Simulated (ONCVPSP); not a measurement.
# PBE ONCV dataset for Mg (Z = 12), scalar-relativistic all-electron reference.

ONCVPSP 4.0.1 input, shortened (lines: element, Z, core and valence counts, functional; n l f; lmax; l rc ep ncon nbas qcut; lloc lpopt rc5 dvloc0; l nproj debl; icmod fcfact rcfact), PBE, scalar-relativistic:

```
  Mg 12.00    1    3        4      upf
    1    0    2.00
    2    0    2.00
    2    1    6.00
    3    0    1.75
    2
    0    1.25    0.00    3    6   11.30
    1    0.75    0.00    4    7   18.30
    2    1.15    0.09    4    8    8.40
    4    2    0.50   -1.00
    0    2    1.40
    1    3    2.50
    2    2    2.60
    3    2.90    1.25
```

Question: Does the generator finish with these settings?

Answer: Yes, a potential is produced and its reference levels are reproduced.

Question: Estimate the cutoffs (Ha) at which the residual kinetic energy of the hardest occupied pseudo-wave falls to 1 and 0.1 mHa per electron.

Answer: 124 Ha and 143 Ha.

Question: What does a ghost test show?

Answer: No bound ghost flagged; no localised positive-energy state flagged.

Question: Which valence shell sets the plane-wave cutoff?

Answer: 2p: 124 Ha for 1 mHa per electron, against 21 Ha for 2s.

Question: Tests: 2s2 2p6 3s2; 2s2 2p6 3s1; 2s2 2p6 3s0; 2s2 2p6 3s0 3p1. Which has the largest error in its energy relative to the reference configuration, and how large is it?

Answer: 2s2 2p6 3s0, with -0.9 meV (all-electron minus pseudo) on +21.61 eV.

The ONCVPSP run behind this took 3 s of wall time on one thread (processor not recorded).
